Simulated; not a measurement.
Md10+, 91 electrons, occupied as [Rn] 5f5 (the NIST ground configuration). Calculated with a radial shooting solver on a logarithmic mesh with Libxc functionals: scalar-relativistic Kohn-Sham, PBEsol, spin-unpolarised, spherical densities, finite nucleus; Fermi nuclear charge, rms radius 5.89 fm (estimated from 0.836 A^(1/3) + 0.57 fm).

Normalised radial functions P(r) = r R(r), r in bohr:

```
   r/bohr * 5p, o 6s, + 6p (the largest magnitude, 1.47, reaches the edge; | marks zero, & curves that meet)
 0.001351                             & o
 0.001787                             &  o
 0.002384                             +* o
 0.003179                             +* o
 0.004207                             |& o
  0.00561                             |+*o
 0.007483                             | &*
 0.009901                             |o+ *
  0.01321                             o  +  *
  0.01761                           o |   +   *
   0.0233                         o   |   +    *
  0.03108                        o    |   +   *
  0.04146                          o  | +  *
  0.05485                            &o
  0.07316                     *   +   |    o
  0.09758                 *     +     |     o
   0.1291                      *   +  | o
   0.1722                       o     |   +  *
   0.2278                    o        |       +        *
   0.3039                             o   +     *
   0.4053                  *   +      |          o
   0.5363  *               +          |        o
   0.7153    *                 o     +|
    0.954        o        *           |              +
    1.262          o              *   |                   +
    1.684                    o       *|            +
    2.245                           o *    +
    2.971                             &+
    3.963                             &
```

5p: eigenvalue -478.29 eV, 3 radial nodes at r = 0.0526, 0.150, 0.351 bohr, <r> = 0.624 bohr, 90 % of the charge inside 0.883 bohr. 6s: eigenvalue -221.96 eV, 5 radial nodes at r = 0.0129, 0.0542, 0.140, 0.304, 0.641 bohr, <r> = 1.10 bohr, 90 % of the charge inside 1.54 bohr. 6p: eigenvalue -172.83 eV, 4 radial nodes at r = 0.0524, 0.148, 0.335, 0.727 bohr, <r> = 1.28 bohr, 90 % of the charge inside 1.79 bohr.

Time and hardware: the calculation behind this took 0.15 s on one thread (processor not recorded).
